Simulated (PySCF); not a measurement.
# Nuclear quadrupole coupling in `C[Si](C)(S)CF`

Species: C3H9FSSi.
Z-matrix (Å and degrees, GFN2-xTB geometry), rows numbered from 1:
```
C 
Si  1  1.9013
C   2  1.9013  1  112.38
S   2  2.1760  1  110.31  3   123.61
C   2  1.9204  1  110.45  3  -123.81
F   5  1.3808  2  110.13  1    62.53
H   1  1.0858  2  110.48  3    63.05
H   1  1.0867  2  111.48  3   -56.69
H   1  1.0870  2  111.59  3  -177.08
H   3  1.0870  2  111.50  1   176.99
H   3  1.0858  2  110.43  1   -63.20
H   3  1.0867  2  111.59  1    56.57
H   4  1.3228  2   95.52  1   -62.34
H   5  1.0927  2  112.47  1   -56.09
H   5  1.0927  2  112.59  1  -178.81
```

Field gradients from the PBE0/pcSseg-1 density (PySCF, non-relativistic), principal values in atomic units, ordered |Vxx| ≤ |Vyy| ≤ |Vzz|:

| atom | Vxx | Vyy | Vzz |
| --- | --- | --- | --- |
| S4 | 0.2430 | 1.8674 | -2.1105 |

**Question.** Find the asymmetry η = (Vxx − Vyy)/Vzz and the couplings χ = eQV/h (234.96 MHz × Q in barn × V in au), with Q(33S) = −0.0678 b.

**Answer.** 
```tsv
atom	environment	nucleus	η	χzz (MHz)	χxx (MHz)	χyy (MHz)
S4	sulfur bonded to Si and H	33S	0.77	33.62	-3.87	-29.75
```

**Question.** What is Vzz at S4 in SI units (1 au = 9.71736 × 10²¹ V/m²)?

**Answer.** -2.1105 au = -20.508 × 10²¹ V/m².

Were the hydrogens deuterons (Q(2H) = 0.00286 b), χzz would run from 177 kHz (H13) to 218 kHz (H8, H7, H11 and H12).

The structure is a single GFN2-xTB conformer in the gas phase; no vibrational or solvent corrections. GFN2-xTB bond lengths can be off by several hundredths of an ångström, more for odd bonds, and the gradients follow them. A larger basis could move these couplings by a tenth or more.

The PBE0/pcSseg-1 NMR shielding run behind this (15 atoms in its input) took 45 s of wall time on one thread of Arm Neoverse N1, with a peak memory of 0.7 GiB. The host was shared with other jobs.
